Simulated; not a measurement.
Values are calculated unless marked as measured or tabulated.
All-electron atom: the uranium ion U15+ in [Xe] 4f14 5d9.

Level of theory: non-relativistic Kohn-Sham, PBE, spin-polarised, spherical densities, point nucleus; open shells are filled with parallel spins first (spin-orbit coupling, left out, can overturn this in heavy ions); relativity is left out, which matters for an element this heavy (a radial shooting solver on a logarithmic mesh with Libxc functionals).

Energy parts (eV):
total: -696792.23
kinetic: 696665.34
electron-nucleus: -1632913.52
Hartree: 251041.11
exchange-correlation: -11585.17

Orbitals (lengths in bohr, moments of r in powers of bohr; <r^-3> diverges for s and p1/2):
| orbital | occ. | eigenvalue (eV) | <r^-3> | <r> | <1/r> | <r^4> |
|---|---|---|---|---|---|---|
| 1s up | 1 | -100712.3 | - | 0.01644 | 91.44 | 3.278e-07 |
| 1s down | 1 | -100712.3 | - | 0.01644 | 91.44 | 3.278e-07 |
| 2s up | 1 | -17676.19 | - | 0.06879 | 21.68 | 0.00005131 |
| 2s down | 1 | -17675.92 | - | 0.06879 | 21.68 | 0.00005131 |
| 2p up | 3 | -17109.40 | 28130 | 0.05801 | 21.73 | 0.00003180 |
| 2p down | 3 | -17109.20 | 28130 | 0.05801 | 21.73 | 0.00003180 |
| 3s up | 1 | -4643.573 | - | 0.1713 | 8.537 | 0.001650 |
| 3s down | 1 | -4643.456 | - | 0.1713 | 8.537 | 0.001650 |
| 3p up | 3 | -4366.616 | 6368 | 0.1624 | 8.501 | 0.001432 |
| 3p down | 3 | -4366.502 | 6368 | 0.1624 | 8.501 | 0.001432 |
| 3d up | 5 | -3849.367 | 1158 | 0.1407 | 8.452 | 0.0009142 |
| 3d down | 5 | -3849.190 | 1158 | 0.1407 | 8.452 | 0.0009142 |
| 4s up | 1 | -1358.074 | - | 0.3652 | 3.868 | 0.03183 |
| 4s down | 1 | -1357.902 | - | 0.3652 | 3.868 | 0.03182 |
| 4p up | 3 | -1230.309 | 1646 | 0.3646 | 3.793 | 0.03273 |
| 4p down | 3 | -1230.120 | 1646 | 0.3645 | 3.793 | 0.03271 |
| 4d up | 5 | -992.2531 | 274.8 | 0.3607 | 3.643 | 0.03401 |
| 4d down | 5 | -992.0194 | 274.8 | 0.3606 | 3.643 | 0.03398 |
| 4f up | 7 | -662.8936 | 70.66 | 0.3471 | 3.408 | 0.03458 |
| 4f down | 7 | -662.6462 | 70.68 | 0.3470 | 3.409 | 0.03451 |
| 5s up | 1 | -484.1405 | - | 0.7409 | 1.829 | 0.5130 |
| 5s down | 1 | -483.0120 | - | 0.7407 | 1.830 | 0.5130 |
| 5p up | 3 | -433.5847 | 414.6 | 0.7673 | 1.750 | 0.6008 |
| 5p down | 3 | -432.4470 | 415.0 | 0.7672 | 1.751 | 0.6012 |
| 5d up | 5 | -344.0619 | 60.82 | 0.8312 | 1.584 | 0.8617 |
| 5d down | 4 | -342.9333 | 60.82 | 0.8314 | 1.584 | 0.8640 |

The highest occupied level is 5d down at -342.93 eV. The spin density at the nucleus is -0.8832 e/bohr^3 (1s -0.0539, 2s -0.2313, 3s -0.2423, 4s 0.1627, 5s -0.5185). For comparison, the ionisation energy in NIST's Atomic Spectra Database is 348 eV (theoretical). In exact Kohn-Sham theory the highest level is minus the ionisation energy; the functional's error, spin-orbit coupling or QED terms that a run lacks, the filling of open shells and the uncertainty of a tabulated value can all part the two. The electron density at the nucleus is 5.62e+05 e/bohr^3. Virial ratio -V/T = 2.00018. Summed over all electrons, <r^2> = 17.33 bohr^2, which gives a Langevin (diamagnetic) susceptibility term of -13.7 x 10^-6 cm^3/mol. Spin moment in Bohr magnetons: 1. The density falls to 0.001 e/bohr^3 at r = 1.98 bohr.

The calculation behind this needed 0.23 s of wall time on one thread (processor not recorded).
